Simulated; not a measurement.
Results of a calculation; reference values are marked as such.
Species: Rf IV. Configuration: [Rn] 5f14 7s1.

Code: a radial shooting solver on a logarithmic mesh with Libxc functionals. Model: scalar-relativistic Kohn-Sham, r2SCAN, spin-polarised, spherical densities, finite nucleus; open shells are filled with parallel spins first (spin-orbit coupling, left out, can overturn this in heavy ions); meta-GGA in the generalised Kohn-Sham scheme; Fermi nuclear charge, rms radius 5.95 fm (estimated from 0.836 A^(1/3) + 0.57 fm).

Energy parts (eV):
total: -1046660.31
kinetic: 1309202.73
electron-nucleus: -2718736.57
Hartree: 378976.48
exchange-correlation: -16102.95

Orbitals (lengths in bohr, moments of r in powers of bohr; <r^-3> diverges for s and p1/2; r(max) is where P^2 peaks):
| orbital | occ. | eigenvalue (eV) | <r^-3> | <r^4> | r(max) | <r^2> |
|---|---|---|---|---|---|---|
| 1s up | 1 | -157837.3 | - | 9.869e-08 | 0.006350 | 0.0001811 |
| 1s down | 1 | -157837.3 | - | 9.869e-08 | 0.006350 | 0.0001811 |
| 2s up | 1 | -31080.81 | - | 0.00001262 | 0.03946 | 0.002659 |
| 2s down | 1 | -31080.80 | - | 0.00001262 | 0.03946 | 0.002659 |
| 2p up | 3 | -24492.83 | 81720 | 0.00001339 | 0.03520 | 0.002577 |
| 2p down | 3 | -24492.83 | 81720 | 0.00001339 | 0.03520 | 0.002577 |
| 3s up | 1 | -8183.598 | - | 0.0004442 | 0.1129 | 0.01712 |
| 3s down | 1 | -8183.593 | - | 0.0004442 | 0.1129 | 0.01711 |
| 3p up | 3 | -6398.817 | 20870 | 0.0005949 | 0.1190 | 0.01948 |
| 3p down | 3 | -6398.812 | 20870 | 0.0005949 | 0.1190 | 0.01948 |
| 3d up | 5 | -5135.418 | 2027 | 0.0004709 | 0.09809 | 0.01647 |
| 3d down | 5 | -5135.411 | 2027 | 0.0004709 | 0.09809 | 0.01647 |
| 4s up | 1 | -2260.239 | - | 0.008461 | 0.2502 | 0.07708 |
| 4s down | 1 | -2260.219 | - | 0.008461 | 0.2502 | 0.07708 |
| 4p up | 3 | -1679.219 | 5852 | 0.01269 | 0.2737 | 0.09362 |
| 4p down | 3 | -1679.196 | 5852 | 0.01269 | 0.2737 | 0.09362 |
| 4d up | 5 | -1195.301 | 530.7 | 0.01554 | 0.2762 | 0.1011 |
| 4d down | 5 | -1195.276 | 530.8 | 0.01554 | 0.2762 | 0.1011 |
| 4f up | 7 | -719.5219 | 123.2 | 0.01516 | 0.2353 | 0.09410 |
| 4f down | 7 | -719.5015 | 123.2 | 0.01516 | 0.2353 | 0.09410 |
| 5s up | 1 | -557.9785 | - | 0.1342 | 0.5064 | 0.3106 |
| 5s down | 1 | -557.9577 | - | 0.1342 | 0.5064 | 0.3106 |
| 5p up | 3 | -370.7284 | 1539 | 0.2325 | 0.5701 | 0.4051 |
| 5p down | 3 | -370.7088 | 1539 | 0.2325 | 0.5701 | 0.4050 |
| 5d up | 5 | -201.3979 | 119.6 | 0.4333 | 0.6318 | 0.5384 |
| 5d down | 5 | -201.3600 | 119.6 | 0.4333 | 0.6318 | 0.5383 |
| 6s up | 1 | -107.2645 | - | 3.027 | 1.049 | 1.454 |
| 6s down | 1 | -107.2600 | - | 3.017 | 1.049 | 1.454 |
| 6p up | 3 | -62.3938 | 248.1 | 7.969 | 1.276 | 2.313 |
| 6p down | 3 | -62.2920 | 250.6 | 7.585 | 1.276 | 2.275 |
| 5f up | 7 | -46.4148 | 16.51 | 2.099 | 0.7401 | 1.040 |
| 5f down | 7 | -46.3267 | 16.55 | 2.044 | 0.7398 | 1.033 |
| 7s up | 1 | -28.4960 | - | 93.22 | 2.499 | 8.164 |
| 6d up | 0 | -26.9398 | 9.886 | 42.56 | 1.774 | 5.167 |
| 7s down | 0 | -26.2041 | - | 98.68 | 2.471 | 8.277 |
| 6d down | 0 | -25.9195 | 10.65 | 40.34 | 1.731 | 4.982 |
| 7p up | 0 | -19.1950 | 44.81 | 217.5 | 3.084 | 12.45 |

The highest occupied level is 7s up at -28.496 eV. For comparison, the ionisation energy in NIST's Atomic Spectra Database is 31.87 eV (theoretical). In exact Kohn-Sham theory the highest level is minus the ionisation energy, but local and semilocal functionals leave it too shallow, through self-interaction and a potential that decays too fast; potentials with the right tail come closer. The spin density at the nucleus is 844.0 e/bohr^3 (1s 3.6, 2s 1.1, 3s 0.9, 4s 0.1, 5s 2.3, 6s 9.6, 7s 826.5). The electron density at the nucleus is 1.95e+07 e/bohr^3 (large components only). Summed over all electrons, <r^2> = 51.17 bohr^2, which gives a Langevin (diamagnetic) susceptibility term of -40.5 x 10^-6 cm^3/mol. The density falls to 0.001 e/bohr^3 at r = 3.81 bohr.

Cost: the calculation behind this took 0.32 s of wall time on one thread (processor not recorded).
